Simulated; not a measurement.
The livermorium ion Lv11+, configuration [Xe] 4f14 5d10 5f14 6s1 6p6 6d6 (not the ground configuration).

Method: scalar-relativistic Kohn-Sham, PBE, spin-polarised, spherical densities, finite nucleus; open shells are filled with parallel spins first (spin-orbit coupling, left out, can overturn this in heavy ions); Fermi nuclear charge, rms radius 6.12 fm (estimated from 0.836 A^(1/3) + 0.57 fm); computed with a radial shooting solver on a logarithmic mesh with Libxc functionals.

Energy parts (eV):
part                       energy
total                 -1404289.93
kinetic                1923007.12
electron-nucleus      -3781775.92
Hartree                 474192.51
exchange-correlation    -19713.64

Orbitals (lengths in bohr, moments of r in powers of bohr; <r^-3> diverges for s and p1/2; r(max) is where P^2 peaks):
| orbital | occ. | eigenvalue (eV) | r(max) | <r^-3> | <1/r> | <r> |
|---|---|---|---|---|---|---|
| 1s up | 1 | -212172.7 | 0.004747 | - | 206.4 | 0.009133 |
| 1s down | 1 | -212172.5 | 0.004747 | - | 206.4 | 0.009133 |
| 2s up | 1 | -44138.06 | 0.03186 | - | 48.67 | 0.03842 |
| 2s down | 1 | -44137.64 | 0.03186 | - | 48.67 | 0.03842 |
| 2p up | 3 | -32290.09 | 0.03033 | 138300 | 32.97 | 0.03966 |
| 2p down | 3 | -32289.68 | 0.03033 | 138300 | 32.97 | 0.03966 |
| 3s up | 1 | -12068.01 | 0.09303 | - | 17.13 | 0.1009 |
| 3s down | 1 | -12067.75 | 0.09303 | - | 17.13 | 0.1009 |
| 3p up | 3 | -8923.884 | 0.1030 | 37000 | 12.93 | 0.1118 |
| 3p down | 3 | -8923.638 | 0.1030 | 37000 | 12.93 | 0.1118 |
| 3d up | 5 | -7158.721 | 0.08572 | 3063 | 11.54 | 0.1037 |
| 3d down | 5 | -7158.376 | 0.08572 | 3063 | 11.54 | 0.1037 |
| 4s up | 1 | -3640.192 | 0.2066 | - | 7.455 | 0.2150 |
| 4s down | 1 | -3639.765 | 0.2066 | - | 7.455 | 0.2150 |
| 4p up | 3 | -2624.580 | 0.2347 | 10920 | 5.905 | 0.2446 |
| 4p down | 3 | -2624.173 | 0.2347 | 10920 | 5.905 | 0.2446 |
| 4d up | 5 | -1954.161 | 0.2378 | 856.6 | 5.257 | 0.2530 |
| 4d down | 5 | -1953.690 | 0.2378 | 856.6 | 5.257 | 0.2529 |
| 4f up | 7 | -1351.012 | 0.1997 | 201.0 | 4.883 | 0.2392 |
| 4f down | 7 | -1350.561 | 0.1997 | 201.1 | 4.883 | 0.2391 |
| 5s up | 1 | -1109.712 | 0.4099 | - | 3.547 | 0.4213 |
| 5s down | 1 | -1108.854 | 0.4099 | - | 3.547 | 0.4214 |
| 5p up | 3 | -768.0205 | 0.4747 | 3216 | 2.848 | 0.4921 |
| 5p down | 3 | -767.2026 | 0.4747 | 3215 | 2.848 | 0.4919 |
| 5d up | 5 | -519.6988 | 0.5205 | 226.7 | 2.443 | 0.5513 |
| 5d down | 5 | -518.7247 | 0.5204 | 227.0 | 2.445 | 0.5506 |
| 6s up | 1 | -356.9036 | 0.7958 | - | 1.674 | 0.8298 |
| 6s down | 0 | -353.9359 | 0.7934 | - | 1.685 | 0.8263 |
| 5f up | 7 | -294.4782 | 0.5637 | 41.43 | 2.040 | 0.6324 |
| 5f down | 7 | -293.0211 | 0.5631 | 41.76 | 2.048 | 0.6296 |
| 6p up | 3 | -255.7212 | 0.9578 | 782.9 | 1.321 | 1.007 |
| 6p down | 3 | -251.5744 | 0.9540 | 793.5 | 1.327 | 1.004 |
| 6d up | 5 | -178.8251 | 1.142 | 47.24 | 1.067 | 1.217 |
| 6d down | 1 | -174.4032 | 1.139 | 47.06 | 1.065 | 1.221 |

The highest occupied level is 6d down at -174.40 eV. The configuration is held as typed, so some empty levels lie below it. The density falls to 0.001 e/bohr^3 at r = 2.54 bohr. The electron density at the nucleus is 5.914e+07 e/bohr^3 (large components only). Summed over all electrons, <r^2> = 31.69 bohr^2, which gives a Langevin (diamagnetic) susceptibility term of -25.1 x 10^-6 cm^3/mol. The spin density at the nucleus is 25542 e/bohr^3 (1s 75, 2s -17, 3s 29, 4s 27, 5s 11, 6s 25417). Spin moment in Bohr magnetons: 5.

Cost: the run behind this took 0.35 s on one thread (processor not recorded).
